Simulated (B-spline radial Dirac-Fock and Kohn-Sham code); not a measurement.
# Scattering functions of Pr³⁺

System: the Pr³⁺ ion in the configuration [Xe] 4f2.

Input of the calculation (task.json; shells as n, l, electrons):

```json
{"items": [{
  "Z": 59,
  "q": 3,
  "cfg": [[1, 0, 2], [2, 0, 2], [2, 1, 6], [3, 0, 2], [3, 1, 6], [3, 2, 10], [4, 0, 2], [4, 1, 6], [4, 2, 10], [4, 3, 2], [5, 0, 2], [5, 1, 6]],
  "A": 141,
  "rrms": 4.8919,
  "do": ["scatter"],
  "s": [0.0, 0.06, 0.08, 0.1, 0.12, 0.14, 0.17, 0.21, 0.25, 0.3, 0.37, 0.45, 0.54, 0.66, 0.8, 0.97, 1.17, 1.42, 1.72, 2.09, 2.53, 3.07, 3.72],
  "pz": [0, 0.1, 0.14, 0.19, 0.27, 0.37, 0.51, 0.71, 0.99, 1.4, 1.9, 2.7, 3.7, 5.1, 7.1, 9.8, 14.0, 19.0, 26.0, 36.0, 51.0],
  "hv_scatter": [1000, 10000, 17479.3, 20000, 30000, 200000, 500000, 1000000]
}]}
```

Run with: `python xray_run.py task.json out`

Calculated with an atomic code on a B-spline grid, using configuration-average Dirac-Fock orbitals. f₀ is the Fourier transform of the spherical electron density, S the Waller-Hartree incoherent function, and s = sin θ/λ.

```tsv
s (Å⁻¹)	f₀	S	tabulated f₀
0	56.000	0.000	56.001
0.06	55.018	1.014	55.013
0.08	54.289	1.729	54.280
0.1	53.393	2.567	53.381
0.12	52.357	3.487	52.343
0.14	51.210	4.452	51.196
0.17	49.347	5.926	49.334
0.21	46.735	7.861	46.723
0.25	44.138	9.723	44.127
0.3	41.089	11.927	41.075
0.37	37.339	14.715	37.327
0.45	33.752	17.405	33.745
0.54	30.356	19.934	30.343
0.66	26.532	22.909	26.504
0.8	22.913	26.097	22.911
0.97	19.666	29.589	19.717
1.17	17.067	33.070	17.106
1.42	14.719	36.408	14.672
1.72	12.266	39.322	12.211
2.09	9.572	42.042	9.656
2.53	7.245	44.562	7.400
3.07	5.670	46.924	5.692
3.72	4.730	49.024	4.621
```

Tabulated f₀: the analytical fit of Waasmaier and Kirfel, Acta Cryst. A51, 416 (1995). These are calculations too.

f₀ starts at the number of electrons, 56, and has fallen to half at s ≈ 0.61 Å⁻¹. The sum of ⟨r²⟩ over the electrons is 37.98 bohr².
